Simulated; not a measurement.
Values are calculated unless marked as measured or tabulated.
Md29+, 72 electrons, occupied as [Kr] 4d10 4f14 5s1.5 5p6 5d4 5f0.5 (fractional occupations, a model configuration). Code: a radial shooting solver on a logarithmic mesh with Libxc functionals. Model: Dirac Kohn-Sham, HCTH/407, spin-unpolarised, spherical densities, point nucleus; open shells fill j = l - 1/2 first.

Normalised radial functions P(r) = r R(r) (large component), r in bohr:

```
   r/bohr * 5d3/2 (the largest magnitude, 1.5, reaches the edge; | marks zero)
  0.00165                             *
 0.002148                             *
 0.002797                             *
 0.003672                             *
 0.004781                             *
 0.006225                             *
 0.008171                             *
  0.01064                             |*
  0.01385                             |*
  0.01819                             | *
  0.02368                             |  *
  0.03083                             |    *
  0.04015                             |      *
   0.0527                             |         *
  0.06862                             |           *
  0.08936                             |          *
   0.1173                             |    *
   0.1527                        *    |
   0.1989              *              |
    0.261              *              |
   0.3399                          *  |
   0.4426                             |               *
   0.5763                             |                          *
   0.7564                             |                      *
    0.985                             |          *
    1.283                             |  *
    1.684                             *
    2.192                             *
```

5d3/2: eigenvalue -873.57 eV, 2 radial nodes at r = 0.133, 0.353 bohr, <r> = 0.625 bohr, 90 % of the charge inside 0.885 bohr.

Cost: the run behind this needed 0.24 s on one thread of Arm Neoverse N1. The host was shared with other jobs, which can slow a run.
